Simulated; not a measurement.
Question: Species: Sg IV. Configuration: [Rn] 5f13 6d3 7p1 (not the ground configuration). Calculated with a radial shooting solver on a logarithmic mesh with Libxc functionals: Dirac Kohn-Sham, PBE, spin-unpolarised, spherical densities, finite nucleus; open shells fill j = l - 1/2 first; Fermi nuclear charge, rms radius 5.97 fm (estimated from 0.836 A^(1/3) + 0.57 fm). Some entries of the table are withheld. Estimate them.

| orbital | occ. | eigenvalue (eV) | <r> (bohr) | r(max) (bohr) |
|---|---|---|---|---|
| 1s1/2 | 2 | -165153.6 | 0.01088 | 0.006081 |
| 2s1/2 | 2 | -32709.24 | 0.04470 | 0.03845 |
| 2p1/2 | 2 | -31778.29 | 0.03523 | 0.02596 |
| 2p3/2 | 4 | -23807.74 | 0.04757 | 0.03693 |
| 3s1/2 | 2 | -8646.660 | 0.1176 | 0.1098 |
| 3p1/2 | 2 | -8201.195 | 0.1093 | 0.1004 |
| 3p3/2 | 4 | -6298.620 | 0.1313 | 0.1218 |
| 3d3/2 | 4 | -5600.329 | 0.1122 | 0.09255 |
| 3d5/2 | 6 | -5253.501 | 0.1184 | 0.09793 |
| 4s1/2 | 2 | -2411.989 | 0.2528 | 0.2431 |
| 4p1/2 | 2 | (1) | 0.2488 | 0.2377 |
| 4p3/2 | 4 | (2) | 0.2897 | 0.2774 |
| 4d3/2 | 4 | -1335.296 | 0.2820 | 0.2635 |
| 4d5/2 | 6 | -1244.981 | 0.2933 | 0.2741 |
| 4f5/2 | 6 | (3) | (4) | 0.2262 |
| 4f7/2 | 8 | (5) | (6) | 0.2307 |
| 5s1/2 | 2 | -612.8578 | 0.5064 | 0.4889 |
| 5p1/2 | 2 | -520.9981 | 0.5177 | 0.4957 |
| 5p3/2 | 4 | -376.3399 | 0.6009 | 0.5724 |
| 5d3/2 | 4 | -242.1029 | (7) | 0.5979 |
| 5d5/2 | 6 | -220.9897 | (8) | 0.6207 |
| 6s1/2 | 2 | -124.6359 | 1.072 | 0.9958 |
| 6p1/2 | 2 | -94.2948 | 1.162 | 1.059 |
| 6p3/2 | 4 | -67.6951 | 1.396 | 1.258 |
| 5f5/2 | 6 | -67.6128 | 0.8356 | 0.6939 |
| 5f7/2 | 7 | -63.7780 | 0.8569 | 0.7079 |
| 6d3/2 | 3 | -33.7924 | 1.836 | 1.558 |
| 6d5/2 | 0 | -31.6274 | 1.933 | 1.639 |
| 7p1/2 | 1 | -24.7565 | 2.848 | 2.584 |
| 7p3/2 | 0 | -20.6586 | 3.323 | 3.059 |

Answer: 
(1) 4p1/2 eigenvalue (eV): -2198.830
(2) 4p3/2 eigenvalue (eV): -1669.020
(3) 4f5/2 eigenvalue (eV): -805.7036
(4) 4f5/2 <r> (bohr): 0.2737
(5) 4f7/2 eigenvalue (eV): -779.7847
(6) 4f7/2 <r> (bohr): 0.2791
(7) 5d3/2 <r> (bohr): 0.6452
(8) 5d5/2 <r> (bohr): 0.6718

Cost: the calculation behind this needed 0.23 s of wall time on one thread (processor not recorded).
